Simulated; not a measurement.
The numbers below are computed, except where a source is named.
Problem. The mean radii <r> (bohr) of the occupied orbitals of an atom or ion are listed with their occupations. Code: a radial shooting solver on a logarithmic mesh with Libxc functionals. Model: scalar-relativistic Kohn-Sham, TASK exchange with Perdew-Wang LDA correlation, spin-polarised, spherical densities, finite nucleus; meta-GGA in the generalised Kohn-Sham scheme; Fermi nuclear charge, rms radius of each element as measured or else 0.836 A^(1/3) + 0.57 fm.

| orbital | occ. | <r> |
|---|---|---|
| 1s up | 1 | 0.009299 |
| 1s down | 1 | 0.009299 |
| 2s up | 1 | 0.03910 |
| 2s down | 1 | 0.03910 |
| 2p up | 3 | 0.04013 |
| 2p down | 3 | 0.04013 |
| 3s up | 1 | 0.1025 |
| 3s down | 1 | 0.1025 |
| 3p up | 3 | 0.1132 |
| 3p down | 3 | 0.1132 |
| 3d up | 5 | 0.1049 |
| 3d down | 5 | 0.1049 |
| 4s up | 1 | 0.2186 |
| 4s down | 1 | 0.2186 |
| 4p up | 3 | 0.2479 |
| 4p down | 3 | 0.2479 |
| 4d up | 5 | 0.2563 |
| 4d down | 5 | 0.2563 |
| 4f up | 7 | 0.2426 |
| 4f down | 7 | 0.2426 |
| 5s up | 1 | 0.4301 |
| 5s down | 1 | 0.4301 |
| 5p up | 3 | 0.5014 |
| 5p down | 3 | 0.5014 |
| 5d up | 5 | 0.5632 |
| 5d down | 5 | 0.5632 |
| 6s up | 1 | 0.8641 |
| 6s down | 1 | 0.8643 |
| 5f up | 7 | 0.6562 |
| 5f down | 7 | 0.6562 |
| 6p up | 3 | 1.081 |
| 6p down | 3 | 1.081 |
| 6d up | 5 | 1.474 |
| 6d down | 5 | 1.447 |
| 7s up | 1 | 2.060 |
| 7s down | 1 | 1.965 |
| 7p up | 2 | 2.914 |
| 7d up | 1 | 12.28 |

Name the element and its charge. Open shells, if any, are filled with parallel spins first.

Solution. Z = 115, moscovium, charge 0: Mc in [Rn] 5f14 6d10 7s2 7p2 7d1. The 1s radius gives Z: for a bare nucleus <r> = (2 gamma + 1)/(2Z) with gamma = sqrt(1 - (Z/c)^2), 0.009077 bohr for Z = 115, and screening makes it slightly larger (0.009299 here). The occupations add up to 115, and the charge is Z minus that.

Run time: the calculation behind this took 0.56 s of wall time on one thread (processor not recorded).
